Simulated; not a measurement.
Born–Oppenheimer molecular dynamics of H₅SeSi (7 atoms, charge 0, multiplicity 2). It starts at the highest image of a converged band. Of that band: A vibrational analysis at the climbing image gives one clearly imaginary mode, 175i cm⁻¹, and a faint second one (30i cm⁻¹) that may be numerical noise or a soft torsion: probably a first-order saddle point.

The calculation used an electronic-structure code, UKS BHLYP-D4/def2-SVP.

- ensemble: NVE (velocity Verlet)
- time step: 0.5 fs
- steps asked: 200
- starting velocities drawn for: 100 K
- seed: 5709

Frames 2.5 fs apart, positions in Å, forces in eV/Å.

Velocities at 45.0 fs (Å/ps):

```
H 7.21 4.21 -5.15
Se -0.48 -0.42 1.21
Si 0.68 1.50 -2.50
H -0.16 -10.45 2.57
H 2.82 2.76 -9.43
H 6.54 4.87 -1.97
H 2.00 -10.01 -10.94
```

```xyz
7
Properties=species:S:1:pos:R:3:forces:R:3 time_fs=45.0 energy_less_start_eV=0.012 T=81
H -0.613 -0.366 0.843 0.14 0.21 -0.48
Se -1.061 -0.922 2.117 -0.27 -0.24 0.58
Si 0.243 0.485 -1.161 0.28 -0.67 -0.42
H 0.295 -1.339 2.446 0.08 -0.04 0.05
H -0.581 -0.128 -2.240 -0.04 0.16 0.15
H 1.655 0.050 -1.367 -0.13 0.12 0.15
H 0.122 1.935 -1.093 -0.06 0.46 -0.01
7
Properties=species:S:1:pos:R:3:forces:R:3 time_fs=47.5 energy_less_start_eV=0.009 T=87
H -0.592 -0.351 0.821 -0.03 -0.02 0.05
Se -1.062 -0.923 2.120 0.12 -0.05 0.05
Si 0.245 0.488 -1.168 0.33 -0.88 -0.47
H 0.295 -1.366 2.454 -0.12 0.03 -0.02
H -0.575 -0.116 -2.259 0.00 0.13 0.19
H 1.667 0.066 -1.367 -0.21 0.10 0.16
H 0.125 1.928 -1.120 -0.09 0.69 0.03
7
Properties=species:S:1:pos:R:3:forces:R:3 time_fs=50.0 energy_less_start_eV=0.002 T=97
H -0.573 -0.337 0.801 -0.15 -0.19 0.43
Se -1.064 -0.924 2.123 0.33 0.12 -0.36
Si 0.248 0.489 -1.176 0.15 -0.12 -0.27
H 0.289 -1.391 2.460 -0.18 0.06 -0.05
H -0.569 -0.097 -2.266 -0.06 0.01 0.08
H 1.667 0.087 -1.358 -0.05 0.01 0.12
H 0.122 1.958 -1.146 -0.04 0.11 0.05
7
Properties=species:S:1:pos:R:3:forces:R:3 time_fs=52.5 energy_less_start_eV=0.012 T=82
H -0.562 -0.334 0.804 -0.18 -0.22 0.50
Se -1.065 -0.925 2.126 0.22 0.20 -0.47
Si 0.251 0.490 -1.184 -0.07 0.74 -0.06
H 0.273 -1.412 2.464 -0.03 0.02 -0.02
H -0.567 -0.077 -2.269 -0.12 -0.12 -0.07
H 1.664 0.108 -1.343 0.17 -0.10 0.05
H 0.118 1.995 -1.168 0.02 -0.52 0.07
7
Properties=species:S:1:pos:R:3:forces:R:3 time_fs=55.0 energy_less_start_eV=0.005 T=92
H -0.562 -0.344 0.837 -0.09 -0.10 0.22
Se -1.065 -0.926 2.129 -0.08 0.13 -0.19
Si 0.254 0.492 -1.193 -0.14 0.95 -0.04
H 0.255 -1.433 2.467 0.15 -0.05 0.03
H -0.572 -0.065 -2.276 -0.08 -0.17 -0.10
H 1.670 0.124 -1.324 0.20 -0.14 0.00
H 0.114 2.003 -1.186 0.04 -0.61 0.09
7
Properties=species:S:1:pos:R:3:forces:R:3 time_fs=57.5 energy_less_start_eV=-0.005 T=107
H -0.567 -0.358 0.880 0.13 0.17 -0.36
Se -1.066 -0.927 2.131 -0.31 -0.16 0.44
Si 0.257 0.496 -1.201 -0.01 0.40 -0.19
H 0.246 -1.456 2.471 0.13 -0.05 0.03
H -0.581 -0.061 -2.288 0.07 -0.13 0.01
H 1.688 0.131 -1.305 -0.02 -0.11 -0.04
H 0.113 1.978 -1.198 0.01 -0.11 0.10
7
Properties=species:S:1:pos:R:3:forces:R:3 time_fs=60.0 energy_less_start_eV=0.015 T=77
H -0.564 -0.364 0.904 0.26 0.31 -0.67
Se -1.067 -0.928 2.134 -0.27 -0.39 0.82
Si 0.259 0.501 -1.210 0.15 -0.40 -0.28
H 0.243 -1.482 2.478 -0.05 0.02 -0.02
H -0.586 -0.066 -2.299 0.21 -0.07 0.12
H 1.704 0.133 -1.288 -0.25 -0.05 -0.06
H 0.112 1.947 -1.205 -0.05 0.58 0.09
7
Properties=species:S:1:pos:R:3:forces:R:3 time_fs=62.5 energy_less_start_eV=0.002 T=98
H -0.547 -0.353 0.892 0.09 0.10 -0.23
Se -1.069 -0.929 2.138 0.02 -0.23 0.39
Si 0.262 0.506 -1.220 0.14 -0.51 -0.19
H 0.237 -1.507 2.483 -0.16 0.08 -0.06
H -0.578 -0.076 -2.304 0.22 -0.05 0.11
H 1.706 0.131 -1.275 -0.26 -0.03 -0.08
H 0.108 1.948 -1.207 -0.05 0.63 0.06
7
Properties=species:S:1:pos:R:3:forces:R:3 time_fs=65.0 energy_less_start_eV=-0.011 T=118
H -0.526 -0.335 0.867 -0.15 -0.17 0.34
Se -1.070 -0.930 2.141 0.18 0.10 -0.25
Si 0.265 0.509 -1.230 -0.06 0.17 0.07
H 0.223 -1.527 2.485 -0.07 0.05 -0.05
H -0.559 -0.088 -2.303 0.09 -0.07 -0.03
H 1.694 0.126 -1.267 -0.03 -0.05 -0.09
H 0.102 1.982 -1.205 0.03 -0.03 0.01
7
Properties=species:S:1:pos:R:3:forces:R:3 time_fs=67.5 energy_less_start_eV=0.009 T=87
H -0.512 -0.328 0.860 -0.25 -0.27 0.56
Se -1.071 -0.932 2.145 0.11 0.30 -0.53
Si 0.268 0.513 -1.239 -0.25 0.74 0.29
H 0.206 -1.545 2.484 0.11 -0.03 0.00
H -0.534 -0.105 -2.304 -0.04 -0.09 -0.17
H 1.681 0.119 -1.264 0.23 -0.07 -0.08
H 0.097 2.016 -1.202 0.09 -0.58 -0.05
7
Properties=species:S:1:pos:R:3:forces:R:3 time_fs=70.0 energy_less_start_eV=-0.003 T=105
H -0.512 -0.335 0.885 -0.16 -0.17 0.35
Se -1.072 -0.933 2.148 -0.03 0.21 -0.31
Si 0.271 0.518 -1.249 -0.21 0.59 0.26
H 0.195 -1.565 2.482 0.15 -0.06 0.01
H -0.511 -0.127 -2.314 -0.07 -0.01 -0.16
H 1.680 0.108 -1.266 0.23 -0.01 -0.05
H 0.097 2.018 -1.203 0.09 -0.54 -0.10
7
Properties=species:S:1:pos:R:3:forces:R:3 time_fs=72.5 energy_less_start_eV=-0.015 T=123
H -0.521 -0.352 0.928 0.10 0.12 -0.26
Se -1.073 -0.934 2.151 -0.16 -0.17 0.37
Si 0.273 0.525 -1.257 0.04 -0.25 0.05
H 0.191 -1.587 2.482 0.00 0.01 -0.02
H -0.492 -0.149 -2.333 0.00 0.13 -0.01
H 1.692 0.097 -1.271 -0.01 0.10 -0.02
H 0.102 1.990 -1.209 0.02 0.06 -0.11
```

Of the whole run (100 fs, mean temperature of the second half 104 K): The conserved energy stayed within 0.044 meV per atom of its start (net change -0.0044 meV per atom), so the integration is sound. A run of 0.1 ps of so small a system gives no equilibrium averages.

Time of the run: 6.9 min on 2 threads of Arm Neoverse V1, with other jobs on the host, peak memory 0.19 GiB.
